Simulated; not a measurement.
Coupled-cluster diagnostics for diborane mono Et (C2H10B2).

Geometry of the singlet (PBE0-D4/def2-SVP):

Cartesian coordinates in Å:
```
B 0.622 0.774 -0.358
B 1.412 0.250 1.144
C -0.710 0.151 -0.933
C -1.371 -0.980 -0.156
H 1.177 1.672 -0.944
H 1.557 -0.164 -0.092
H 0.935 -0.639 1.801
H 2.426 0.804 1.480
H 0.494 1.162 0.930
H -0.487 -0.171 -1.967
H -1.418 0.990 -1.069
H -1.648 -0.667 0.863
H -2.289 -1.335 -0.651
H -0.700 -1.848 -0.050
```

Correlated methods freeze 4 core orbitals. Another isomer (singlet) lies 0.51 eV lower at PBE0-D4/def2-TZVP; other spin states weren't run for this one.

(1) Estimate the CCSD(T) correlation energy, the shares of MP2 and (T), T1 and the reference's ⟨S²⟩ for: charge 0, singlet, own geometry in def2-TZVP; and the rough time on 2 threads of Arm Neoverse V1 on a shared host.

Answers

(1) 
| state | basis | correlation (eV) | MP2 share (%) | (T) share (%) | T1 | ⟨S²⟩ (pure) | wall time |
| --- | --- | --- | --- | --- | --- | --- | --- |
| charge 0, singlet, own geometry | def2-TZVP | -18.264 | 87.3 | 3.5 | 0.010 | 0.00 (0.00) | 53 s |
Customary marks for T1 are 0.02 (closed shells), 0.045 (open shells) and about 0.05 (3d metals). T1 stays under 0.02 throughout.
